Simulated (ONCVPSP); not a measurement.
## Configuration tests for Hf (Z = 72) (ONCV)

hafnium, optimised norm-conserving Vanderbilt (ONCV), made with ONCVPSP 4.0.1 (PBE, scalar-relativistic). Core [Kr] 4d10 4f14 5s2, reference 5p6 5d2 6s1.75 6p0.25. Waves: 6s: rc 2.60 bohr, ncon 4, nbas 7, qcut 2 1/bohr, 2 projectors, debl 3.7 Ha; 5p+6p: rc 2.30 bohr, ncon 4, nbas 9, qcut 5.7 1/bohr, 2 projectors; 5d: rc 3.25 bohr, ncon 5, nbas 10, qcut 5.1 1/bohr, 2 projectors, debl 0.4 Ha; f scattering state at 0.44 Ha: rc 3.10 bohr, ncon 4, nbas 8, qcut 3.7 1/bohr, 2 projectors, debl 3.2 Ha. Local part: polynomial inside 1.85 bohr (lpopt 5, dvloc0 1 Ha). Core correction: polynomial model core, fcfact 0.65.

Energies are relative to the spin-unpolarised reference configuration 5p6 5d2 6s1.75 6p0.25; without spin polarisation the order of configurations can differ from experiment.

| valence configuration | charge | ΔE all-electron (eV) | error AE − PS (meV) |
| --- | --- | --- | --- |
| 5p6 5d2 6s2 6p0 | 0 | -0.935 | 0.0 |
| 5p6 5d2 6s1 6p0 | +1 | 7.042 | -4.4 |
| 5p6 5d2 6s0 6p0 | +2 | 21.222 | -28 |
| 5p6 5d1 6s2 6p1 | 0 | 1.028 | +7.0 |

Levels in the configuration 5p6 5d2 6s1 6p0:

```json
{"level": "5p", "all-electron (eV)": "-42.514", "pseudo (eV)": "-42.478"}
{"level": "5d", "all-electron (eV)": "-9.207", "pseudo (eV)": "-9.204"}
{"level": "6s", "all-electron (eV)": "-10.975", "pseudo (eV)": "-10.982"}
```

Note: no bound ghost flagged; GHOST(+) flagged for s at 43.4 eV.

Time and hardware: the ONCVPSP run behind this took 8.1 s on one thread (processor not recorded).
